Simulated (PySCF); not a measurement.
Isomers C7H4FNO:

A. SMILES N#C[C@@]12C=C[C@@H]1[C@H](F)C2=O
B. `O1N=CC2=CC=CC(F)=C21`
C. SMILES N#CC1=C[C@@H]2C=C(F)[C@H]1O2
D. SMILES Fc1ccc2ncoc2c1
E. `InChI=1S/C7H4FNO/c8-6-3-1-2-4-7(6)9-5-10/h1-4H`
F. SMILES FC1=C2C(=CN=C1)OC=C2

Spectrum 1. 1H NMR (500 MHz, computed): δ 8.75 (m, 1H), 7.82 (d, 1H), 7.61 (m, 1H), 7.59 (m, 1H). 13C{1H} NMR (computed): δ 158.4 (C), 156.7 (C), 149.4 (CH), 133.6 (C), 129.7 (CH), 121.8 (CH), 120.7 (CH).

Spectrum 2. 1H NMR (500 MHz, computed): δ 7.51 (m, 1H), 7.46 (m, 1H), 7.41 (m, 1H), 7.40 (m, 1H). 13C{1H} NMR (computed): δ 168.2 (C), 132.2 (CH), 131.1 (CH), 130.5 (C), 130.3 (CH), 127.7 (C), 121.8 (CH).

Spectrum 3. 1H NMR (500 MHz, computed): δ 6.83 (m, 1H), 6.40 (d, 1H), 5.46 (m, 1H), 3.56 (m, 1H). 13C{1H} NMR (computed): δ 197.7 (C), 152.2 (CH), 142.7 (CH), 117.4 (C), 96.2 (CH), 57.0 (C), 48.1 (CH).

Spectrum 4. 1H NMR (500 MHz, computed): δ 8.14 (d, 1H), 6.10 (m, 1H), 5.46 (m, 1H), 4.90 (m, 1H). 13C{1H} NMR (computed): δ 200.2 (C), 174.6 (CH), 139.3 (C), 119.2 (CH), 118.8 (C), 87.4 (CH), 86.7 (CH).

Spectrum 5. 1H NMR (500 MHz, computed): δ 9.04 (s, 1H), 8.78 (m, 1H), 7.79 (m, 1H), 7.27 (m, 1H). 13C{1H} NMR (computed): δ 162.2 (C), 159.5 (C), 152.3 (CH), 135.4 (CH), 134.7 (CH), 129.5 (C), 109.6 (CH).

Spectrum 6. 1H NMR (500 MHz, computed): δ 8.21 (m, 1H), 7.90 (s, 1H), 7.59 (m, 1H), 7.54 (m, 1H). 13C{1H} NMR (computed): δ 169.8 (C), 157.4 (C), 157.0 (CH), 143.5 (C), 127.2 (CH), 118.4 (CH), 104.2 (CH).

Computed data (PySCF): structure optimised with GFN2-xTB, NMR shieldings at PBE0/pcSseg-1/GIAO. In vacuum, equivalent nuclei averaged, non-relativistic, one conformer.

δ = σ(ref) − σ, references computed at the same level: 1H (σref 31.72), 13C (σref 186.93) against TMS. Splittings of carbon signals by F and P are missing where no couplings were computed. Where no couplings were computed, multiplicities follow the n + 1 count of equivalent neighbours, and m marks all less simple cases (inequivalent or close neighbours, rings, F or P nearby). Shifts are as computed. Against solution values, carbons near 30 ppm lie about +3 ppm off and those near 130 ppm about +5 ppm. Of 1211 compounds with measured shifts, 218 miss one by over three times the rms of a fit or turn the order of signals round; such compounds aren't used in these exercises.

Question: Which spectrum belongs to which compound?

Answer: 1–B, 2–E, 3–A, 4–C, 5–F, 6–D.

- Spectrum 1 (B): 7 13C signals; δC 156.7 is an aromatic carbon bearing fluorine; δC 149.4 is an aromatic CH next to a ring nitrogen.
- Spectrum 2 (E): 7 13C signals; δC 168.2 is an aromatic carbon bearing fluorine; δC 132.2 is an aromatic CH.
- Spectrum 3 (A): 7 13C signals; δC 197.7 is a ketone carbonyl carbon; δC 152.2 is an alkene CH.
- Spectrum 4 (C): 7 13C signals; δC 139.3 is a fully substituted alkene carbon; δC 119.2 is an alkene CH.
- Spectrum 5 (F): 7 13C signals; δC 162.2 is an aromatic carbon bearing fluorine; δH 9.04 is the hydrogen on an aromatic CH next to a ring nitrogen.
- Spectrum 6 (D): 7 13C signals; δC 169.8 is an aromatic carbon bearing fluorine; δC 127.2 is an aromatic CH.

Run times: 6 timed runs behind this (PBE0/pcSseg-1 NMR shielding; inputs of 14 atoms) took 29 to 58 s of wall time each (median 47 s), on one thread of various Arm Neoverse and Intel Xeon processors (where recorded). Some hosts were shared with other jobs.
